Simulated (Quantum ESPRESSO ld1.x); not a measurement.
Results of a calculation; reference values are marked as such.
Species: Pm III. Configuration: [Kr] 4d10 4f5 5s2 5p5.5 6s0.5 (fractional occupations, a model configuration). Code: ld1.x of Quantum ESPRESSO 7.5. Model: scalar-relativistic Kohn-Sham, LDA (Slater exchange, VWN5 correlation), spin-polarised, spherical densities, point nucleus; open shells are filled with parallel spins first.

X-ray form factor f0, the Fourier transform of the density (f0(0) = 59):

sin(theta)/lambda (1/angstrom)  f0 (electrons)
0.05                                    58.183
0.1                                     55.997
0.15                                    52.995
0.2                                     49.666
0.25                                    46.330
0.3                                     43.174
0.4                                     37.696
0.5                                     33.259
0.6                                     29.568
0.8                                     23.798
1                                       19.850
1.25                                    16.720
1.5                                     14.505
2                                       10.727

The run behind this needed 0.92 s of wall time on one thread (processor not recorded).
